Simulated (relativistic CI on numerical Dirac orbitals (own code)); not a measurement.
## Sensitivity of the levels of Rn XIX to α and to the nuclear radius

Computed by Dirac-Coulomb-Breit CI, separate exchange-only KLI orbitals for each configuration, derivatives by finite differences, unscaled Slater integrals, QED left out (own radial code, finite nucleus).

Configurations in the expansion (outside the closed core [Kr] 4d10 4f14): 5s2 5p6, 5s2 5p5 5d, 5s 5p6 5d, 5s2 5p5 5f, 5s 5p6 5f, 5p6 5d2, 5p5 5d3, 5p5 5d2 5f. Double excitations out of closed p, d and f shells are left out; levels of such configurations are missing from the list, as are those of other unlisted configurations, and high levels can miss mixing partners.

With x = (α/α₀)² − 1 an excitation energy changes as ω = ω₀ + qx; K = 2q/ω₀ is the relative enhancement. Terms are leading LS components, so labels can repeat. The field-shift factor is F = δν/δ⟨r²⟩ for the transition from the lowest level.

Lowest level 5s2 5p6 1S_0.

```csv
Level,ω₀ (cm⁻¹),q (cm⁻¹),F (GHz/fm²)
5s2 5p5 5d 3P°_0,623350,23240,19.9
5s2 5p5 5d 3P°_1,640294,29560,20.2
5s2 5p5 5d 3F°_3,655432,25360,18.8
5s2 5p5 5d 3D°_2,660689,26270,19.9
5s2 5p5 5d 3F°_4,692285,76850,22.3
5s2 5p5 5d 1D°_2,703050,77060,23.6
5s2 5p5 5d 3D°_3,726025,75520,24.9
5s2 5p5 5d 3D°_1,794076,107700,11.2
5s2 5p5 5d 3F°_2,963011,446900,-118
5s2 5p5 5d 3P°_2,1018910,499000,-112
5s2 5p5 5d 3F°_3,1028154,498500,-112
5s2 5p5 5d 1P°_1,1057377,402400,-97.2
5s 5p6 5d 3D_1,1408258,375800,-964
5s 5p6 5d 3D_2,1427386,398500,-1000
5s 5p6 5d 3D_3,1466778,394900,-887
5s2 5p5 5f 3G_4,1511638,65210,54.5
5s2 5p5 5f 3G_5,1512231,73410,55.8
5s 5p6 5d 1D_2,1522016,411300,-1030
5s2 5p5 5f 1F_3,1523991,67770,49.3
5s2 5p5 5f 3F_4,1536566,72500,56.4
5s2 5p5 5f 3D_1,1538801,225600,-475
5s2 5p5 5f 3F_2,1544481,177600,-279
5s 5p6 5d 3D_3,1556122,264700,-516
```

At this charge energies of transitions that change n are usually good to better than 1 %, and those within a shell (Δn = 0) to a few per cent.

(1) Which transition from the lowest level has the largest |K|?

## Answers

(1) 5s2 5p5 5d 3P°_2 at 1018910 cm⁻¹, K = 0.979.
